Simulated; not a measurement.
Neutral tennessine, 117 electrons, occupied as [Rn] 5f14 6d10 7s2 7p5 (a chosen configuration; the ground configuration is not known). All-electron calculation, Dirac Kohn-Sham, PBE, spin-unpolarised, spherical densities, finite nucleus; open shells fill j = l - 1/2 first; Fermi nuclear charge, rms radius 6.13 fm (estimated from 0.836 A^(1/3) + 0.57 fm). Program: a radial shooting solver on a logarithmic mesh with Libxc functionals.

Normalised radial functions P(r) = r R(r) (large component), r in bohr:

r	7p1/2
0.0005919	0.0170
0.0008151	0.0212
0.001122	0.0263
0.001558	0.0329
0.002146	0.0409
0.002955	0.0510
0.00407	0.0633
0.005604	0.0778
0.007718	0.0929
0.01063	0.1052
0.01464	0.1071
0.02032	0.0864
0.02798	0.0324
0.03853	-0.0525
0.05307	-0.1312
0.07308	-0.1284
0.1006	0.0063
0.1386	0.1746
0.1909	0.1392
0.2649	-0.1467
0.3649	-0.2550
0.5025	0.0873
0.692	0.4004
0.9529	0.1302
1.312	-0.4681
1.807	-0.7822
2.489	-0.6548
3.455	-0.3429
4.758	-0.1168
6.552	-0.0237
9.023	-0.0024

7p1/2: eigenvalue -12.134 eV, 5 radial nodes at r = 0.0319, 0.0995, 0.227, 0.473, 1.02 bohr, <r> = 2.22 bohr, 90 % of the charge inside 3.25 bohr.

Run time: the run behind this took 0.22 s on one thread (processor not recorded).
